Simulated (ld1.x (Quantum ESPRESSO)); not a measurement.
# tantalum (Ta): ultrasoft pseudisation with BLYP, scalar-relativistic reference atom.

The input file (ld1.x (Quantum ESPRESSO) 7.5):

```
&input
   title='Ta', zed=73., rel=1, dft='BLYP', iswitch=3,
   config='[Xe] 4f14 5d2 6s0 6p0',
   nld=4, rlderiv=3.25, eminld=-6.0, emaxld=5.0, deld=0.02
 /
 &inputp
   pseudotype=3, tm=.true., lloc=-2, rcloc=1.00,
   nlcc=.false.,
   which_augfun='PSQ', rmatch_augfun=0.85,
   file_pseudopw='Ta.UPF', file_wfcaegen='ae.wfc', file_wfcncgen='nc.wfc', file_beta='beta', file_chi='chi', file_wfcusgen='us.wfc'
 /
8
6S  1  0   0.00   0.00  2.15  2.50  0.0
6S  1  0   0.00   0.45  2.15  2.50  0.0
6P  2  1   0.00   0.00  2.25  3.00  0.0
6P  2  1   0.00   2.75  2.25  3.00  0.0
5D  3  2   2.00   0.00  2.15  3.00  0.0
5D  3  2   0.00   0.80  2.15  3.00  0.0
4F  4  3  14.00   0.00  0.85  1.20  0.0
4F  4  3   0.00  -2.95  0.85  1.20  0.0
 &test
   configts(1)='4f14 5d2 6s0 6p0'
 /
```

Command:

```bash
ld1.x < Ta.in > Ta.out
```

The program printed (shortened: banner, matrices, multipoles, cross overlaps and the repeated all-electron block are left out):

```
Program LD1 v.7.5
     --------------------------- All-electron run ----------------------------

     Ta
     scalar relativistic calculation

     atomic number is 73.00
     dft =BLYP   lsd =0 sic =0 latt =0  beta=0.20 tr2=1.0E-14
     Exchange-correlation= BLYP
                           (   1   3   1   3   0   0   0)
     mesh =1273 r(mesh) = 100.43799 a.u. xmin = -7.00 dx = 0.01250
     1 Ry =  13.60569312 eV, c = 137.03599908

     n l     nl                  e(Ry)          e(Ha)          e(eV)
     1 0     1S 1( 2.00)     -4954.3563     -2477.1781    -67407.4510
     2 0     2S 1( 2.00)      -852.9259      -426.4630    -11604.6481
     2 1     2P 1( 6.00)      -747.6734      -373.8367    -10172.6149
     3 0     3S 1( 2.00)      -196.9636       -98.4818     -2679.8269
     3 1     3P 1( 6.00)      -165.6665       -82.8332     -2254.0069
     4 0     4S 1( 2.00)       -41.7835       -20.8918      -568.4937
     4 1     4P 1( 6.00)       -31.5187       -15.7594      -428.8341
     3 2     3D 1(10.00)      -129.1623       -64.5811     -1757.3424
     5 0     5S 1( 2.00)        -7.4170        -3.7085      -100.9130
     5 1     5P 1( 6.00)        -4.9245        -2.4622       -67.0011
     4 2     4D 1(10.00)       -18.3867        -9.1934      -250.1644
     4 3     4F 1(14.00)        -3.8732        -1.9366       -52.6969
     5 2     5D 1( 2.00)        -2.1400        -1.0700       -29.1167
     6 0     6S 1( 0.00)        -2.0146        -1.0073       -27.4106
     6 1     6P 1( 0.00)        -1.4949        -0.7474       -20.3389

     final scf error:  9.1E-15 reached in  31 iterations

     Etot =  -31207.542027 Ry,  -15603.771014 Ha, -424600.239948 eV

     Ekin =   34296.041033 Ry,   17148.020517 Ha,  466621.409635 eV
     Encl =  -76933.419112 Ry,  -38466.709556 Ha,-1046732.491345 eV
     Eh   =   12060.354852 Ry,    6030.177426 Ha,  164089.487070 eV
     Exc  =    -630.518801 Ry,    -315.259400 Ha,   -8578.645308 eV

     normalization and overlap integrals

     s(1S/1S) =  1.000000  <r> =   0.0187  <r2> =    0.0005  r(max) =   0.0116
     s(2S/2S) =  1.000000  <r> =   0.0789  <r2> =    0.0074  r(max) =   0.0670
     s(2P/2P) =  1.000000  <r> =   0.0706  <r2> =    0.0061  r(max) =   0.0549
     s(3S/3S) =  1.000000  <r> =   0.2048  <r2> =    0.0479  r(max) =   0.1891
     s(3P/3P) =  1.000000  <r> =   0.2049  <r2> =    0.0487  r(max) =   0.1868
     s(4S/4S) =  1.000000  <r> =   0.4587  <r2> =    0.2376  r(max) =   0.4262
     s(4P/4P) =  1.000000  <r> =   0.4877  <r2> =    0.2706  r(max) =   0.4480
     s(3D/3D) =  1.000000  <r> =   0.1856  <r2> =    0.0404  r(max) =   0.1510
     s(5S/5S) =  1.000000  <r> =   1.0958  <r2> =    1.3490  r(max) =   0.9847
     s(5P/5P) =  1.000000  <r> =   1.2787  <r2> =    1.8508  r(max) =   1.1158
     s(4D/4D) =  1.000000  <r> =   0.5231  <r2> =    0.3174  r(max) =   0.4593
     s(4F/4F) =  1.000000  <r> =   0.6374  <r2> =    0.5155  r(max) =   0.4424
     s(5D/5D) =  1.000000  <r> =   1.8543  <r2> =    3.9841  r(max) =   1.5061
     s(6S/6S) =  1.000000  <r> =   2.6942  <r2> =    8.0862  r(max) =   2.4523
     s(6P/6P) =  1.000000  <r> =   3.2430  <r2> =   11.7254  r(max) =   2.9581

     ------------------------ End of All-electron run ------------------------

     --------------------- Generating US pseudopotential ---------------------

      Generating local potential from pseudized AE potential:
      Matching radius rcloc =   1.0000
      Enforcing V''(0)=0 (lloc=-2)

      Local pseudo, rcloc= 1.010 Estimated cut-off energy=    30.87 Ry
      Wfc-us  6S rcutus= 2.483  Estimated cut-off energy=     7.25 Ry
      Wfc-us  6S rcutus= 2.483  Estimated cut-off energy=    11.53 Ry
      Wfc-us  6P rcutus= 3.033  Estimated cut-off energy=     8.19 Ry
      Wfc-us  6P rcutus= 3.033  Estimated cut-off energy=    17.53 Ry
      Wfc-us  5D rcutus= 3.033  Estimated cut-off energy=    13.17 Ry
      Wfc-us  5D rcutus= 3.033  Estimated cut-off energy=    13.05 Ry
      Wfc-us  4F rcutus= 1.203  Estimated cut-off energy=   111.56 Ry
      Wfc-us  4F rcutus= 1.203  Estimated cut-off energy=   147.20 Ry

     Q pseudized with Bessel functions
     Expected ecutrho=     761.8543 due to l1=  3   l2=  3

     ------------------- End of pseudopotential generation -------------------

     Computing logarithmic derivative in   3.24888
     Computing logarithmic derivative in   3.24888
     Computing the partial wave expansion
     R is outside the sphere for l=    0 j= 0.00
     R is outside the sphere for l=    0 j= 0.00
     R is outside the sphere for l=    1 j= 0.00
     R is outside the sphere for l=    1 j= 0.00
     R is outside the sphere for l=    2 j= 0.00
     R is outside the sphere for l=    2 j= 0.00
     R is outside the sphere for l=    3 j= 0.00
     R is outside the sphere for l=    3 j= 0.00

     ---------------------- Testing the pseudopotential ----------------------

     Ta
     scalar relativistic calculation

     atomic number is 73.00   valence charge is 19.00
     dft =BLYP   lsd =0 sic =0 latt =0  beta=0.20 tr2=1.0E-14
     mesh =1273 r(mesh) = 100.43799 xmin = -7.00 dx = 0.01250

     n l     nl             e AE (Ry)        e PS (Ry)    De AE-PS (Ry)
     4 3     4F   1(14.00)       -3.87315       -3.87315        0.00000
     3 2     5D   1( 2.00)       -2.14004       -2.14004        0.00000
     1 0     6S   1( 0.00)       -2.01464       -2.01464        0.00000
     2 1     6P   1( 0.00)       -1.49488       -1.49488        0.00000

     eps = 8.4E-16  iter =  5

     Etot =  -31207.542027 Ry,  -15603.771014 Ha, -424600.239948 eV
     Etotps =  -369.530810 Ry,    -184.765405 Ha,   -5027.722799 eV

     Ekin =      92.145784 Ry,      46.072892 Ha,    1253.707254 eV
     Encl =    -948.680903 Ry,    -474.340452 Ha,  -12907.461244 eV
     Ehrt =     322.486202 Ry,     161.243101 Ha,    4387.648294 eV
     Ecxc =     -38.126296 Ry,     -19.063148 Ha,    -518.734684 eV
     Epseu=     202.644404 Ry,     101.322202 Ha,    2757.117580 eV

     ---------------------- End of pseudopotential test ----------------------
```

Note: ghost states, extra bound levels that the all-electron valence spectrum of the same l lacks: s at -233.8 eV, p at -132.4 eV. A true bound ghost makes a file unfit for plane-wave use.

Generation and configuration tests took about 1.2 s on one core of a shared server CPU.
